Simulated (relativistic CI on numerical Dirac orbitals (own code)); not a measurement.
## Inner-shell lines of Tb30+

Calculated at this level of theory: Dirac-Coulomb-Breit CI, orbitals from a KLI potential per configuration, model QED, unscaled Slater integrals (own radial code, finite nucleus).

CI space (outside the closed core [Ar]): 3d¹⁰4s²4p⁵, 3d⁹4s²4p⁶, 3d⁹4s²4p⁵4f, 3d⁹4s²4p⁵5p, 3d⁹4s4p⁶4f, 3d⁹4s4p⁶5p, 3d¹⁰4s4p⁶. Levels of other configurations are missing.

The table holds the strongest lines. The upper levels have an inner-shell vacancy. Auger decay, open to those above the ionisation limit, is not computed, and radiative decays to configurations outside the model are missing too. Absolute energies can be off by a few tenths of a per cent, so close lines can change order. LS names give the leading component, which can be well under half, for lower levels too. Brackets number the levels in order of energy.

| E (eV) | Upper | Lower | A (s⁻¹) | gA (s⁻¹) |
| --- | --- | --- | --- | --- |
| 1108.34 | 3d⁹4s²4p⁶ ²D5/2 [4] | 3d¹⁰4s²4p⁵ ²P°3/2 [1] | 2.03e+12 | 1.22e+13 |
| 1399.81 | 3d⁹4s²4p⁵4f ²F5/2 [44] | 3d¹⁰4s²4p⁵ ²P°3/2 [1] | 2.64e+12 | 1.58e+13 |
| 1401.75 | 3d⁹4s²4p⁵4f ⁴P1/2 [46] | 3d¹⁰4s²4p⁵ ²P°3/2 [1] | 2.78e+13 | 5.56e+13 |
| 1402.14 | 3d⁹4s²4p⁵4f ⁴F5/2 [47] | 3d¹⁰4s²4p⁵ ²P°3/2 [1] | 3.16e+13 | 1.90e+14 |
| 1403.11 | 3d⁹4s4p⁶4f ⁴D°1/2 [140] | 3d¹⁰4s4p⁶ ²S1/2 [3] | 3.32e+13 | 6.63e+13 |
| 1403.66 | 3d⁹4s²4p⁵4f ²D3/2 [101] | 3d¹⁰4s²4p⁵ ²P°1/2 [2] | 3.43e+13 | 1.37e+14 |
| 1403.74 | 3d⁹4s4p⁶4f ²D°3/2 [141] | 3d¹⁰4s4p⁶ ²S1/2 [3] | 3.49e+13 | 1.40e+14 |
| 1403.88 | 3d⁹4s²4p⁵4f ⁴D3/2 [48] | 3d¹⁰4s²4p⁵ ²P°3/2 [1] | 3.19e+13 | 1.28e+14 |
| 1403.96 | 3d⁹4s²4p⁵4f ²P1/2 [102] | 3d¹⁰4s²4p⁵ ²P°1/2 [2] | 4.17e+13 | 8.34e+13 |
| 1426.05 | 3d⁹4s4p⁶4f ²P°3/2 [148] | 3d¹⁰4s4p⁶ ²S1/2 [3] | 2.87e+12 | 1.15e+13 |
| 1427.11 | 3d⁹4s²4p⁵4f ²P1/2 [65] | 3d¹⁰4s²4p⁵ ²P°3/2 [1] | 9.13e+12 | 1.83e+13 |
| 1432.82 | 3d⁹4s²4p⁵4f ²D3/2 [77] | 3d¹⁰4s²4p⁵ ²P°3/2 [1] | 3.26e+12 | 1.31e+13 |
| 1440.12 | 3d⁹4s²4p⁵4f ²D5/2 [89] | 3d¹⁰4s²4p⁵ ²P°3/2 [1] | 2.29e+12 | 1.38e+13 |
| 1442.06 | 3d⁹4s²4p⁵4f ²S1/2 [95] | 3d¹⁰4s²4p⁵ ²P°3/2 [1] | 1.67e+14 | 3.34e+14 |
| 1442.26 | 3d⁹4s²4p⁵4f ²D5/2 [97] | 3d¹⁰4s²4p⁵ ²P°3/2 [1] | 1.56e+14 | 9.33e+14 |
| 1442.91 | 3d⁹4s²4p⁵4f ²D3/2 [117] | 3d¹⁰4s²4p⁵ ²P°1/2 [2] | 1.65e+14 | 6.59e+14 |
| 1442.95 | 3d⁹4s4p⁶4f ²P°1/2 [156] | 3d¹⁰4s4p⁶ ²S1/2 [3] | 1.70e+14 | 3.39e+14 |
| 1443.58 | 3d⁹4s²4p⁵4f ²P3/2 [99] | 3d¹⁰4s²4p⁵ ²P°3/2 [1] | 1.63e+14 | 6.51e+14 |
| 1443.93 | 3d⁹4s4p⁶4f ²P°3/2 [157] | 3d¹⁰4s4p⁶ ²S1/2 [3] | 1.64e+14 | 6.55e+14 |
| 1445.48 | 3d⁹4s²4p⁵4f ²P1/2 [118] | 3d¹⁰4s²4p⁵ ²P°1/2 [2] | 1.67e+14 | 3.34e+14 |

Time and hardware: the run behind this took 0.41 s of wall time on one thread (processor not recorded).
